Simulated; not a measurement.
Calculated with an electronic-structure code (gas phase, PBE0-D4/def2-TZVP geometries, no zero-point term in ΔE). CCSD(T)/CBS adds triple-zeta CCSD(T) − MP2 to the extrapolated MP2 energy (def2 sets, frozen cores). This one scheme is used for every species. DFT in def2-TZVPP. HSE06 is defined as in plane-wave codes. For Ge outer-core shells are correlated without core-valence functions, which leaves a few kJ/mol of doubt a bond. Scalar relativity is left out up to krypton. One conformer a species, not always the lowest.

`O[BH][GeH3]` + `CO[SiH](O)F` → `CO[SiH](F)[O][GeH3]` + `BO`  (cleavage of the Ge–B bond)

(1) Is it downhill or uphill in electronic energy at CCSD(T)/CBS, and by how much? (An estimate is asked.)

(2) What do these levels give: PBE-D4, r2SCANh-D4, HSE06-D4, r2SCAN0, RPA@PBE/def2-TZVPP, MP2/def2-SVP? (Estimate.)

Largest T1 diagnostic among the species: 0.014.

## Answers

(1) The program gave: Downhill: ΔE = -49.6 kJ/mol.

(2) The program gave: PBE-D4 -35.3, r2SCANh-D4 -47.4, HSE06-D4 -40.8, r2SCAN0 -47.1, RPA@PBE/def2-TZVPP -56.8, MP2/def2-SVP -67.0 kJ/mol.

The D4 term adds −4.8 kJ/mol with B3LYP and −2.9 kJ/mol with PBE0; it sums over pairs of atoms, weighted by their polarisabilities, and B3LYP, whose exchange is more repulsive, gets the larger term. In def2-TZVPP, CCSD(T) changes the Hartree–Fock value by +21.4 kJ/mol (the triples alone add +1.5 kJ/mol) and MP2 changes it by +17.2 kJ/mol.

B3LYP here is the variant with VWN-RPA as its local correlation; programs differ in this.

Wall times of runs on species here (5 to 13 atoms): HSE06-D4/def2-TZVPP single point (2 runs), 0.86 to 2.6 s each on 2 to 4 threads; PBE0-D4/def2-TZVP vibrational analysis (4 runs), 13 s to 1.9 min each on 2 to 4 threads, plus one NVIDIA H100 GPU for one of the runs. The processor was Intel Xeon Platinum 8581C (where recorded). Some hosts and some GPUs were shared, so the times are rough. The program was a development build.
